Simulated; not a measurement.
The structure below was handed to an optimiser as a first guess. [Mo(O)3]+ (intended: bonds Mo1–O2, Mo1–O3, Mo1–O4), positions of Mo1 and O3 exchanged.

```xyz
4

Mo    -0.0752     1.3223    -0.9817
O     -1.1292    -1.1934    -0.1367
O      0.0000     0.0000     0.0000
O      1.2044    -0.1290     1.1184
```
Charge +1, spin multiplicity 2.

Method: B3LYP (VWN5)-D3(BJ)/def2-TZVP with def2 ECPs, unrestricted.

After 24 energy evaluations the energy has fallen by 222.1 kcal/mol and it rearranges. Against the start: Newly counted as bonds: Mo1–O2 (2.86 → 1.87 Å), Mo1–O4 (2.86 → 1.64 Å), O2–O3 (1.65 → 1.42 Å). The end point (Cs): minimum.

Final geometry:
Distances (Å): Mo1–O2 1.870, Mo1–O3 1.870, Mo1–O4 1.639, O2–O3 1.418; angles (°): O2–Mo1–O3 44.6, O2–Mo1–O4 114.2, O3–Mo1–O4 114.2, Mo1–O2–O3 67.7, Mo1–O3–O2 67.7.

Another start of this set ends 24.6 kcal/mol lower at this level (the intended structure, bonds Mo1–O2, Mo1–O3, Mo1–O4; Cs). At the end point <S²> = 0.76. The run left the plane of its flat start without a push: numerical noise or an electronic solution of lower symmetry broke it. Spin–orbit coupling is left out, which matters for heavy atoms. The multiplicity was held at 2; other spin states were not compared, and one may lie lower. Bonds are judged by distance (1.2 times the sum of covalent radii, 1.32 for bridging hydrogen, 1.5 where pieces are held stiffly; atoms across a flat four-ring of two O, N, S or halogen bridges, and doubly bridged s-block atoms, are not joined).
